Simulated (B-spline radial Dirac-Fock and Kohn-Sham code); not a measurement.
Magnetic form factor of the 4d shell of Np⁴⁸⁺

System: the Np⁴⁸⁺ ion, configuration [Kr] 4d9.

Input of the calculation (task.json; shells as n, l, electrons):

```json
{"items": [{
  "Z": 93,
  "q": 48,
  "cfg": [[1, 0, 2], [2, 0, 2], [2, 1, 6], [3, 0, 2], [3, 1, 6], [3, 2, 10], [4, 0, 2], [4, 1, 6], [4, 2, 9]],
  "A": 237,
  "rrms": 5.7436,
  "do": ["scatter"],
  "s": [0.0, 0.05, 0.1, 0.15, 0.2, 0.25, 0.3, 0.35, 0.4, 0.45, 0.5, 0.6, 0.7, 0.8, 0.9, 1.0, 1.1, 1.2, 1.4, 1.6, 1.8, 2.0, 2.5, 3.0, 3.5, 4.0, 5.0, 6.0],
  "pz": [0, 0.1, 0.2, 0.3, 0.4, 0.5, 0.6, 0.8, 1.0, 1.2, 1.4, 1.6, 1.8, 2.0, 2.5, 3.0, 4.0, 5.0, 7.0, 10.0, 15.0, 20.0, 30.0, 40.0, 60.0, 100.0],
  "hv_scatter": [2000, 5000, 10000, 20000, 30000, 50000, 100000, 200000]
}]}
```

Command: `python xray_run.py task.json out`

Level of theory: configuration-average Dirac-Fock orbitals; a radial B-spline solver. ⟨j_K⟩ is the integral of the 4d radial density with the spherical Bessel function j_K(4πsr), s = sin θ/λ.

```
s (Å⁻¹)    ⟨j0⟩    ⟨j2⟩    ⟨j4⟩
      0  1.0000  0.0000  0.0000
   0.05  0.9979  0.0008  0.0000
    0.1  0.9918  0.0033  0.0000
   0.15  0.9817  0.0073  0.0000
    0.2  0.9676  0.0129  0.0001
   0.25  0.9498  0.0199  0.0001
    0.3  0.9284  0.0282  0.0003
   0.35  0.9037  0.0378  0.0005
    0.4  0.8759  0.0484  0.0009
   0.45  0.8453  0.0599  0.0014
    0.5  0.8122  0.0722  0.0021
    0.6  0.7398  0.0983  0.0042
    0.7  0.6615  0.1251  0.0073
    0.8  0.5800  0.1513  0.0117
    0.9  0.4980  0.1755  0.0175
      1  0.4181  0.1966  0.0246
    1.1  0.3423  0.2137  0.0330
    1.2  0.2723  0.2262  0.0426
    1.4  0.1550  0.2360  0.0638
    1.6  0.0711  0.2266  0.0856
```

Radial moments of the shell: ⟨r²⟩ = 0.1114, ⟨r⁴⟩ = 0.01819, ⟨r⁶⟩ = 0.003913 in powers of bohr.
